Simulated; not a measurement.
Reactions of H8N2OSi2 (`N[SiH2][SiH](N)O`).

Isolated molecules relaxed with PBE0-D4/def2-TZVP; ΔE leaves out vibrations. CCSD(T)/CBS is the MP2 limit (def2-TZVPP, def2-QZVPP) plus CCSD(T) − MP2 in def2-TZVPP, frozen cores. This one scheme is used for every species. DFT in def2-TZVPP. Each species was taken in one conformer, which may not be the lowest.

| reaction | CCSD(T)/CBS(def2) (eV) |
| --- | --- |
| `N[SiH2][SiH](N)O` + H–F → `N[SiH](O)[SiH2]F` + NH₃ | -0.80 |
| `N[SiH2][SiH](N)O` + HCl → `N[SiH2][SiH](N)Cl` + H₂O | -0.13 |
| `N[SiH2][SiH](N)O` + H₂O → `N[SiH](O)[SiH2]O` + NH₃ | ? |
| `N[SiH2][SiH](N)O` + H–F → `N[SiH2][SiH](O)F` + NH₃ | ? |
| `N[SiH2][SiH](N)O` + H–F → `N[SiH2][SiH](N)F` + H₂O | -0.47 |
| `N[SiH2][SiH](N)O` → `N[SiH](O)N[SiH3]` | -0.99 |
| `N[SiH2][SiH](N)O` + `[SiH3]S` → `N[SiH](O)S[SiH3]` + `N[SiH3]` | ? |
| `N[SiH2][SiH](N)O` + `C=CCCCl` → `N[Si@H](Cl)[Si@@H](N)O` + `C=CCC` | -1.83 |
| `N[SiH2][SiH](N)O` → `N[SiH](N)O[SiH3]` | -1.52 |
| `N[SiH2][SiH](N)O` → `N[SiH](N)O` + `[SiH2]` | 2.01 |

Task: Fill in the missing values. (Best estimate.)

Result: The calculation gave: `N[SiH2][SiH](N)O` + H₂O → `N[SiH](O)[SiH2]O` + NH₃: -0.41 eV; `N[SiH2][SiH](N)O` + H–F → `N[SiH2][SiH](O)F` + NH₃: -0.85 eV; `N[SiH2][SiH](N)O` + `[SiH3]S` → `N[SiH](O)S[SiH3]` + `N[SiH3]`: -0.92 eV.

Largest T1 diagnostic: 0.014, for `[SiH2]`.

Wall-clock times of runs on species here (2 to 13 atoms): CCSD(T)/def2-QZVPP single point (6 runs), 0.75 to 49 s each on 2 to 4 threads; CCSD(T)/def2-TZVPP single point (20 runs), 0.25 s to 4.4 min each on 2 to 4 threads, plus one NVIDIA H100 GPU for 2 of the runs. They ran on various AMD EPYC, Arm Neoverse and Intel Xeon processors (where recorded). Some hosts and some GPUs were shared, and the program was a development build.
